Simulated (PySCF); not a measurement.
Nuclear repulsion and electron count by hand

System: iminoborane (H₂BN), singlet, geometry from GFN2-xTB. Level: WB97X-V/6-311G** run with PySCF. Sums are taken with unrounded values, so a last digit can differ.

Coordinates (Å):

```
atom         x         y         z
----  --------  --------  --------
B1     0.69743   0.01759   0.01586
N2    -0.54199  -0.01076  -0.01044
H3     1.83680   0.04038   0.03791
H4    -1.53006  -0.05302  -0.04413
```

### Question
Work out the nuclear repulsion energy and the numbers of alpha and beta electrons.

### Answer
In atomic units each pair adds Z_i Z_j / r_ij, with r in bohr (1 bohr = 0.529177 Å).
| pair | r (Å) | r (bohr) | Z_i Z_j | term (Eh) |
|---|---|---|---|---|
| B1-N2 | 1.2400 | 2.3433 | 35 | 14.9362 |
| B1-H3 | 1.1398 | 2.1539 | 5 | 2.3213 |
| B1-H4 | 2.2294 | 4.2130 | 5 | 1.1868 |
| N2-H3 | 2.3798 | 4.4972 | 7 | 1.5565 |
| N2-H4 | 0.9895 | 1.8700 | 7 | 3.7434 |
| H3-H4 | 3.3692 | 6.3668 | 1 | 0.1571 |
The sum is 23.9013 Eh; PySCF gives 23.9013 Eh. The atomic numbers add up to 14, so at charge +0 there are 14 electrons; multiplicity 1 means 0 unpaired, so 7 alpha and 7 beta.
